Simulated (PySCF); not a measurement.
**Distorted geometries of Fr2(OH)2**

Fr2(OH)2 (singlet). PySCF 2.14.0, RKS PBE, Fr CRENBL with ECP78, O def2-SVP, H def2-SVP; non-relativistic Hamiltonian with scalar-relativistic core potentials where named; density fitting; no spin-orbit coupling. Relaxed geometry:

```xyz
6

Fr    0.0000    0.0000    2.1354
Fr    0.0000    0.0000   -2.1354
O     1.7083    0.0000    0.0000
H     2.6842    0.0000    0.0000
O    -1.7083    0.0000    0.0000
H    -2.6842    0.0000    0.0000
```

Question: Order these distorted geometries by energy above the relaxed one, lowest first.
A.
```xyz
6

Fr    0.1206    0.0556    2.2824
Fr   -0.2090    0.0247   -2.2057
O     1.8580    0.0203   -0.0052
H     2.7262   -0.2476    0.0007
O    -1.6480    0.1051   -0.0979
H    -2.8479    0.0419    0.0257
```
B.
```xyz
6

Fr    0.1806    0.2056    2.1302
Fr   -0.0273   -0.1724   -2.2009
O     1.8416   -0.3108    0.0182
H     2.5188   -0.0319    0.2364
O    -1.7845    0.2407   -0.0353
H    -2.7291    0.0688   -0.1486
```
C.
```xyz
6

Fr    0.0240    0.0032    2.1440
Fr    0.0448   -0.0502   -2.1376
O     1.7780   -0.1008    0.0084
H     2.8553   -0.2141    0.0572
O    -1.8762    0.1372    0.0422
H    -2.8259    0.2247   -0.1142
```

Answer: C (0.30 eV), A (1.16 eV), B (2.04 eV).

Question: Which forces (eV/Å) act in the one that lies 0.30 eV up?

Answer: 
```
Fr  -0.21  0.02 -0.26
Fr  -0.17  0.03  0.34
O    3.38 -0.39  0.14
H   -3.59  0.38 -0.18
O    1.02 -0.08 -0.03
H   -0.42  0.04 -0.02
```
Forces carry noise of the integration grid, about 0.01 to 0.03 eV/Å.

Timing: 4 timed runs behind this (inputs of 6 atoms) took 4.9 to 31 s of wall time each, on 2 threads of Intel Xeon Platinum 8488C (Sapphire Rapids). The hosts were shared with other jobs, which can slow a run.
